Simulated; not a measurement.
All-electron atom: Br III in [Ar] 3d10 4s2 4p3. Calculated with a radial shooting solver on a logarithmic mesh with Libxc functionals: Dirac Kohn-Sham, LDA (Slater exchange, Perdew-Wang correlation), spin-unpolarised, spherical densities, finite nucleus; open shells fill j = l - 1/2 first; Fermi nuclear charge, rms radius 4.1629 fm.

Spin-orbit splittings of the eigenvalues, e(l+1/2) - e(l-1/2), with zeta = 2 splitting/(2l+1) and mean radii in bohr:

shell	occ.	splitting (eV)	zeta (eV)	<r> j=l-1/2	<r> j=l+1/2
2p	6	47.41	31.61	0.1629	0.1668
3p	6	6.850	4.567	0.5574	0.5680
3d	10	1.090	0.4361	0.5869	0.5910
4p	3	0.6634	0.4423	1.830	1.861
4d	0	0.04660	0.01864	2.883	2.894

The calculation behind this took 0.12 s (wall time) on one thread (processor not recorded).
